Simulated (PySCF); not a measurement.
C₇H₈CuN, triplet (typed; the unrestricted solution is spin-contaminated), at the geometry of the source list (the multiplicity is a formal guess); HF/STO-3G run with PySCF.

Here is a job for PySCF.
```python
from pyscf import gto, scf

mol = gto.M(
    atom='''
Cu   -0.15700000   -0.05940000   -0.22970000
C    -2.08770000   -0.64720000   -0.99490000
C    -1.12710000   -1.60180000   -1.39060000
C    -0.17370000   -0.95050000   -2.20060000
C    -0.54490000    0.40630000   -2.30600000
C    -1.72780000    0.59380000   -1.56120000
H    -2.98270000   -0.84810000   -0.42900000
H    -1.16110000   -2.65790000   -1.17820000
H     0.64870000   -1.42200000   -2.71350000
H    -0.05480000    1.14980000   -2.91310000
H    -2.29980000    1.50530000   -1.50130000
C     2.20380000    0.85620000    3.28850000
N     1.44550000    0.56290000    2.16050000
C     0.81160000    0.31330000    1.21620000
H     2.13080000    1.92260000    3.50960000
H     3.24720000    0.59390000    3.10520000
H     1.82920000    0.28290000    4.13840000
''',
    basis='sto-3g',
    spin=2,
    verbose=4,
)

mf = scf.UHF(mol)
mf.kernel()
```

What the program printed (banner, timings and long lists left out):

```
PySCF version 2.14.0

[INPUT] verbose = 4
[INPUT] num. atoms = 17
[INPUT] num. electrons = 86
[INPUT] charge = 0
[INPUT] spin (= nelec alpha-beta = 2S) = 2
[INPUT] symmetry False subgroup None
[INPUT] Mole.unit = angstrom
[INPUT] Symbol           X                Y                Z      unit          X                Y                Z       unit  Magmom
[INPUT]  1 Cu    -0.157000000000  -0.059400000000  -0.229700000000 AA   -0.296687001557  -0.112249731799  -0.434070090813 Bohr   0.0
[INPUT]  2 C     -2.087700000000  -0.647200000000  -0.994900000000 AA   -3.945181230254  -1.223030747819  -1.880088521330 Bohr   0.0
[INPUT]  3 C     -1.127100000000  -1.601800000000  -1.390600000000 AA   -2.129910314997  -3.026963306328  -2.627853148820 Bohr   0.0
[INPUT]  4 C     -0.173700000000  -0.950500000000  -2.200600000000 AA   -0.328245427837  -1.796184681399  -4.158531309718 Bohr   0.0
[INPUT]  5 C     -0.544900000000   0.406300000000  -2.306000000000 AA   -1.029711765276   0.767795724411  -4.357708443247 Bohr   0.0
[INPUT]  6 C     -1.727800000000   0.593800000000  -1.561200000000 AA   -3.265068798024   1.122119372767  -2.950240425671 Bohr   0.0
[INPUT]  7 H     -2.982700000000  -0.848100000000  -0.429000000000 AA   -5.636486111740  -1.602676726244  -0.810692507438 Bohr   0.0
[INPUT]  8 H     -1.161100000000  -2.657900000000  -1.178200000000 AA   -2.194161003232  -5.022703066481  -2.226475319963 Bohr   0.0
[INPUT]  9 H      0.648700000000  -1.422000000000  -2.713500000000 AA    1.225865337005  -2.687190549132  -5.127771839007 Bohr   0.0
[INPUT] 10 H     -0.054800000000   1.149800000000  -2.913100000000 AA   -0.103556991626   2.172807098025  -5.504961173470 Bohr   0.0
[INPUT] 11 H     -2.299800000000   1.505300000000  -1.501300000000 AA   -4.345992141275   2.844604735308  -2.837045830810 Bohr   0.0
[INPUT] 12 C      2.203800000000   0.856200000000   3.288500000000 AA    4.164578433316   1.617983507853   6.214364360632 Bohr   0.0
[INPUT] 13 N      1.445500000000   0.562900000000   2.160500000000 AA    2.731599113059   1.063726835518   4.082753292123 Bohr   0.0
[INPUT] 14 C      0.811600000000   0.313300000000   1.216200000000 AA    1.533701722697   0.592051194826   2.298284912696 Bohr   0.0
[INPUT] 15 H      2.130800000000   1.922600000000   3.509600000000 AA    4.026628426223   3.633187447089   6.632182806774 Bohr   0.0
[INPUT] 16 H      3.247200000000   0.593900000000   3.105200000000 AA    6.136318671688   1.122308345379   5.867977561999 Bohr   0.0
[INPUT] 17 H      1.829200000000   0.282900000000   4.138400000000 AA    3.456687027054   0.534603520639   7.820442593900 Bohr   0.0

nuclear repulsion = 649.310695229048
number of shells = 40
number of NR pGTOs = 198
number of NR cGTOs = 66
basis = sto-3g
ecp = {}

******** <class 'pyscf.scf.uhf.UHF'> ********
method = UHF
initial guess = minao
damping factor = 0
level_shift factor = 0
DIIS = <class 'pyscf.scf.diis.CDIIS'>
diis_start_cycle = 1
diis_space = 8
diis_damp = 0
SCF conv_tol = 1e-09
SCF conv_tol_grad = None
SCF max_cycles = 50
direct_scf = True
direct_scf_tol = 1e-13
number electrons alpha = 44  beta = 42
Set gradient conv threshold to 3.16228e-05
init E= -1940.92747948685

cycle= 1 E= -1937.72530262935  delta_E=  3.2  |g|= 2.71  |ddm|= 4.74

cycle= 2 E= -1935.81174248266  delta_E= 1.91  |g|= 1.89  |ddm|= 4.15
cycle= 3 E= -1934.20368603129  delta_E= 1.61  |g|= 3.35  |ddm|= 4.93
cycle= 4 E= -1935.31264326216  delta_E= -1.11  |g|= 2.89  |ddm|= 0.656
cycle= 5 E= -1937.45700283987  delta_E= -2.14  |g|= 2.07  |ddm|= 1.37
cycle= 6 E= -1939.20103341708  delta_E= -1.74  |g|= 1.25  |ddm|= 1.34
cycle= 7 E= -1940.31633816541  delta_E= -1.12  |g|= 0.212  |ddm|= 1.52
cycle= 8 E= -1940.39564010187  delta_E= -0.0793  |g|= 0.186  |ddm|= 0.584
cycle= 9 E= -1940.43125817007  delta_E= -0.0356  |g|= 0.122  |ddm|= 0.246
cycle= 10 E= -1940.4732067328  delta_E= -0.0419  |g|= 0.0752  |ddm|= 0.412
cycle= 11 E= -1940.49236571281  delta_E= -0.0192  |g|= 0.0498  |ddm|= 0.275
cycle= 12 E= -1940.50149554635  delta_E= -0.00913  |g|= 0.0187  |ddm|= 0.291
cycle= 13 E= -1940.50229914236  delta_E= -0.000804  |g|= 0.0103  |ddm|= 0.0763
cycle= 14 E= -1940.50254989405  delta_E= -0.000251  |g|= 0.00763  |ddm|= 0.0408
cycle= 15 E= -1940.50277241651  delta_E= -0.000223  |g|= 0.00556  |ddm|= 0.051
cycle= 16 E= -1940.50287474907  delta_E= -0.000102  |g|= 0.00474  |ddm|= 0.0206
cycle= 17 E= -1940.50300313186  delta_E= -0.000128  |g|= 0.00441  |ddm|= 0.0312
cycle= 18 E= -1940.50305322044  delta_E= -5.01e-05  |g|= 0.00424  |ddm|= 0.012
cycle= 19 E= -1940.50308092875  delta_E= -2.77e-05  |g|= 0.00427  |ddm|= 0.00576
cycle= 20 E= -1940.50304359364  delta_E= 3.73e-05  |g|= 0.00418  |ddm|= 0.00729
cycle= 21 E= -1940.50290868845  delta_E= 0.000135  |g|= 0.00379  |ddm|= 0.0289
cycle= 22 E= -1940.50272350981  delta_E= 0.000185  |g|= 0.0025  |ddm|= 0.062
cycle= 23 E= -1940.50267117003  delta_E= 5.23e-05  |g|= 0.00126  |ddm|= 0.048
cycle= 24 E= -1940.50266685996  delta_E= 4.31e-06  |g|= 0.000696  |ddm|= 0.0209
cycle= 25 E= -1940.50266778667  delta_E= -9.27e-07  |g|= 0.000492  |ddm|= 0.00656
cycle= 26 E= -1940.50266859953  delta_E= -8.13e-07  |g|= 0.000396  |ddm|= 0.00354
cycle= 27 E= -1940.50266941163  delta_E= -8.12e-07  |g|= 0.000353  |ddm|= 0.00341
cycle= 28 E= -1940.50267004203  delta_E= -6.3e-07  |g|= 0.00034  |ddm|= 0.00257
cycle= 29 E= -1940.5026704179  delta_E= -3.76e-07  |g|= 0.000341  |ddm|= 0.00133
cycle= 30 E= -1940.50267034151  delta_E= 7.64e-08  |g|= 0.00034  |ddm|= 0.000288
cycle= 31 E= -1940.50267007707  delta_E= 2.64e-07  |g|= 0.000334  |ddm|= 0.00102
cycle= 32 E= -1940.50266999984  delta_E= 7.72e-08  |g|= 0.000329  |ddm|= 0.000936
cycle= 33 E= -1940.50267000046  delta_E= -6.17e-10  |g|= 0.000318  |ddm|= 0.00132
cycle= 34 E= -1940.50266995509  delta_E= 4.54e-08  |g|= 0.000303  |ddm|= 0.00143
cycle= 35 E= -1940.50267001969  delta_E= -6.46e-08  |g|= 0.000284  |ddm|= 0.00236
cycle= 36 E= -1940.50267002764  delta_E= -7.94e-09  |g|= 0.000268  |ddm|= 0.00135
cycle= 37 E= -1940.50267018482  delta_E= -1.57e-07  |g|= 0.000252  |ddm|= 0.00189
cycle= 38 E= -1940.50267028918  delta_E= -1.04e-07  |g|= 0.000247  |ddm|= 0.00114
cycle= 39 E= -1940.50267043331  delta_E= -1.44e-07  |g|= 0.000244  |ddm|= 0.00162
cycle= 40 E= -1940.50267052798  delta_E= -9.47e-08  |g|= 0.000245  |ddm|= 0.000553
cycle= 41 E= -1940.50267037881  delta_E= 1.49e-07  |g|= 0.000243  |ddm|= 0.000853
cycle= 42 E= -1940.50267028407  delta_E= 9.47e-08  |g|= 0.000243  |ddm|= 0.000524
cycle= 43 E= -1940.50267014832  delta_E= 1.36e-07  |g|= 0.000242  |ddm|= 0.00079
cycle= 44 E= -1940.50267006803  delta_E= 8.03e-08  |g|= 0.000242  |ddm|= 0.000539
cycle= 45 E= -1940.50267010738  delta_E= -3.94e-08  |g|= 0.000241  |ddm|= 0.000513
cycle= 46 E= -1940.50267008902  delta_E= 1.84e-08  |g|= 0.000239  |ddm|= 0.00063
cycle= 47 E= -1940.50267009924  delta_E= -1.02e-08  |g|= 0.000239  |ddm|= 0.000213
cycle= 48 E= -1940.50267011341  delta_E= -1.42e-08  |g|= 0.000238  |ddm|= 0.000211
cycle= 49 E= -1940.50267021539  delta_E= -1.02e-07  |g|= 0.000237  |ddm|= 0.000866
cycle= 50 E= -1940.5026703326  delta_E= -1.17e-07  |g|= 0.000237  |ddm|= 0.000951
SCF not converged.
SCF energy = -1940.5026703326 after 50 cycles  <S^2> = 3.0509036  2S+1 = 3.6336778
```

The run did not converge; its last values are not results.
